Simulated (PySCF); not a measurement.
## What settings do to a single point of [Lu(Cp)]2+

The sound run of [Lu(Cp)]2+ (singlet in the valence; each metal's 4f electrons, 14 of them, lie in its core potential, out of spins and levels) uses PySCF 2.14.0, RKS BP86, Lu lcecp-1-SVP with ECP60, C def2-SVP, H def2-SVP; non-relativistic Hamiltonian with scalar-relativistic core potentials where named; density fitting; no spin-orbit coupling, grid (50, 194), threshold 1e-8 Eh and 55 cycles, at the relaxed geometry:

```xyz
11

Lu    0.0000    0.0000   -0.5322
C     1.2234    0.0000    1.5970
C     0.3780    1.1635    1.5970
C    -0.9898    0.7191    1.5970
C    -0.9898   -0.7191    1.5970
C     0.3780   -1.1635    1.5970
H     2.3268    0.0000    1.6362
H     0.7190    2.2129    1.6362
H    -1.8824    1.3677    1.6362
H    -1.8824   -1.3676    1.6362
H     0.7190   -2.2129    1.6362
```

There Lu1 has a Mulliken charge of 1.35 e and the dipole about the centre of mass is 1.82 D. Each run below changes one thing and starts from free metal ions and neutral atoms unless it says otherwise; with 55 cycles, smearing, a level shift and second-order steps follow where DIIS fails, and their cycles count. Energy shifts count from the sound run. On f atoms grids over 110 angular points are at least (60, 302).

```tsv
change	outcome	cycles	energy shift (eV)	largest force component (eV/Å)	charge on Lu1 (e)	dipole about the centre of mass (D)
all coordinates × 1.12	converged	12	4.00	3.21	1.42	1.62
start from the bare core Hamiltonian, limit 91 cycles	converged	16	0.0000	0.01	1.35	1.82
C2 put 0.5 Å from Lu1, limit 80 cycles	converged	18	556.39	2470.21	4.43	8.16
```

Question: How does the run with this change end: threshold 0.0001?

Answer: outcome converged, cycles 7, energy shift (eV) 0.0000, largest force component (eV/Å) 0.01, charge on Lu1 (e) 1.34, dipole about the centre of mass (D) 1.80.

Unsound on purpose, so not properties of the compound: C2 put 0.5 Å from Lu1, limit 80 cycles.

Forces carry noise of the integration grid, about 0.01 to 0.03 eV/Å.

An lcecp potential fixes the number of 4f electrons, so in runs with it no electron can move into or out of that shell.

Time and hardware: 6 timed runs behind this (inputs of 11 atoms) took 7.2 to 45 s of wall time each (median 11 s), on 2 threads of Arm Neoverse V2. The hosts were shared, so the times are rough.
